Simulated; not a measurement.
Consider the substitution at a C–B bond: `CB(C)C=O` + `N=C(N)O` → `N/C(O)=N\C=O` + `CBC`.

Isolated molecules relaxed with PBE0-D4/def2-TZVP; ΔE leaves out vibrations. CBS: MP2 limit from def2 TZ/QZ plus the TZ coupled-cluster correction, frozen cores. Functionals use def2-TZVPP. HSE06 is defined as in plane-wave codes. Each species was taken in one conformer, which may not be the lowest.

Q: Is it downhill or uphill in electronic energy at CCSD(T)/CBS, and by how much? (An estimate is asked.)

A: Computed: Downhill: ΔE = -56.5 kJ/mol.

Q: What do these levels give: PBE-D4, B97M-V, r2SCANh-D4, BHLYP-D4, r2SCAN, PBE0, r2SCANh, r2SCAN0, HSE06, MP2/def2-SVP, CCSD(T)/def2-SVP, HF/def2-TZVPP? (Estimate.)

A: the program gave: PBE-D4 -70.2, B97M-V -69.0, r2SCANh-D4 -73.2, BHLYP-D4 -68.4, r2SCAN -72.9, PBE0 -70.7, r2SCANh -73.1, r2SCAN0 -73.6, HSE06 -70.7, MP2/def2-SVP -73.4, CCSD(T)/def2-SVP -68.7, HF/def2-TZVPP -64.4 kJ/mol.

Q: What do rigid-rotor, harmonic-oscillator terms from PBE0-D4/def2-TZVP frequencies (298.15 K, 1 bar) make of the CCSD(T)/CBS value? (An estimate is asked.)

A: The calculation gave: ΔZPE = +1.5 kJ/mol, ΔH = -57.5 kJ/mol, ΔS = -33 J/(mol·K), ΔG = -47.6 kJ/mol.

Largest T1 diagnostic among the species: 0.016.

At CCSD(T), def2-SVP lies −12.2 kJ/mol from the extrapolated value and def2-TZVPP −2.0 kJ/mol. Leaving LDA and LC-ωPBE aside and taking each functional with its dispersion term where it has one, the values, not all of them listed here, spread over 9.7 kJ/mol, from r2SCAN0-D4 to ωB97M-V. LDA lies −23.2 kJ/mol from PBE without D4.

Wall-clock times of runs on species here (8 to 12 atoms): LC-wPBE/def2-TZVPP single point (3 runs), 1.9 to 11 s each; r2SCAN0-D4/def2-TZVPP single point (4 runs), 3.8 to 13 s each; B97M-V/def2-TZVPP single point (4 runs), 6.5 to 15 s each; CCSD(T)/def2-TZVPP single point (4 runs), 39 s to 3.1 min each. They ran on 2 to 4 threads of Arm Neoverse V2 or Intel Xeon at 2.5 GHz (where recorded). Some hosts were shared, so the times are rough. The program was a development build.
